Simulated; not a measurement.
`C#[C][InH][Cl]` + `[CH3][SnH2][SiH3]` → `[CH3][SnH2][SiH2][InH][Cl]` + `C#C`  (formal exchange of groups at the In–C bond)

Program: an electronic-structure code. Geometries: PBE0-D4/def2-TZVP. ΔE: electronic, gas phase. CCSD(T)/CBS is the MP2 limit (def2-TZVPP, def2-QZVPP) plus CCSD(T) − MP2 in def2-TZVPP, frozen cores. This one scheme is used for every species. Functionals use def2-TZVPP. def2 core potentials past Kr. For In, Sn outer-core shells are correlated without core-valence functions, which leaves a few kJ/mol of doubt a bond. One conformer a species, not always the lowest.

```csv
level,ΔE (eV)
LDA (SPW92),-0.43
r2SCAN0,-0.28
BHLYP,-0.18
CCSD(T)/def2-TZVPP,-0.20
```

(1) What does CCSD(T)/CBS give? (Best estimate.)

Largest T1 diagnostic among the species: 0.014.

Answers

(1) The calculation gave: -0.29 eV. The listed levels differ from it by -0.14, 0.01, 0.11, 0.09 eV.

In def2-TZVPP, CCSD(T) changes the Hartree–Fock value by −0.17 eV (the triples alone add −0.01 eV) and MP2 changes it by −0.18 eV. Leaving LDA and LC-ωPBE aside and taking each functional with its dispersion term where it has one, the values, not all of them listed here, spread over 0.20 eV, from PBE-D4 to B2PLYP. LDA lies −0.08 eV from PBE without D4. At CCSD(T), def2-SVP lies +0.05 eV from the extrapolated value and def2-TZVPP +0.09 eV.

CCSD(T)/CBS has its own doubt, a few kJ/mol and more with outer-core shells, so smaller differences from it don't rank the levels.

Wall-clock times of runs on species here (4 to 13 atoms): PBE0-D4/def2-TZVPP single point (4 runs), 0.4 to 2.9 s each on 2 to 4 threads, plus one NVIDIA H100 GPU for one of the runs; PBE0-D4/def2-TZVP vibrational analysis (4 runs), 6 s to 2.5 min each on 2 to 4 threads, plus one NVIDIA H100 GPU for one of the runs. The processor was AMD EPYC 7R13 (where recorded). Some hosts and some GPUs were shared, so the times are rough. The program was a development build.
